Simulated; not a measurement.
Values are calculated unless marked as measured or tabulated.
Species: Rn II. Configuration: [Xe] 4f14 5d10 6s1.5 6p5.5 (fractional occupations, a model configuration). Code: a radial shooting solver on a logarithmic mesh with Libxc functionals. Model: Dirac Kohn-Sham, PBE, spin-unpolarised, spherical densities, point nucleus; open shells are shared between the two j in proportion to 2j + 1.

Unscreened Slater integrals over Kohn-Sham orbitals (cm^-1). Large and small components are both included.

\begin{tabular}{lr}
integral & value \\ \hline
F0(6p3/2,6p3/2) & 81798 \\
F2(6p3/2,6p3/2) & 44410 \\
F0(6p3/2,6p1/2) & 86530 \\
G2(6p3/2,6p1/2) & 45128 \\
F0(6p3/2,6s1/2) & 91522 \\
G1(6p3/2,6s1/2) & 53677 \\
F0(6p3/2,5d5/2) & 101140 \\
F2(6p3/2,5d5/2) & 31233 \\
G1(6p3/2,5d5/2) & 10002 \\
G3(6p3/2,5d5/2) & 9094.5 \\
F0(6p1/2,6p1/2) & 92529 \\
F0(6p1/2,6s1/2) & 99088 \\
G1(6p1/2,6s1/2) & 66669 \\
F0(6p1/2,5d5/2) & 112530 \\
G3(6p1/2,5d5/2) & 14147 \\
F0(6s1/2,6s1/2) & 107690 \\
F0(6s1/2,5d5/2) & 127200 \\
G2(6s1/2,5d5/2) & 24949 \\
F0(5d5/2,5d5/2) & 181460 \\
F2(5d5/2,5d5/2) & 95753 \\
F4(5d5/2,5d5/2) & 64595 \\
\end{tabular}

Time and hardware: the calculation behind this took 0.18 s (wall time) on one thread (processor not recorded).
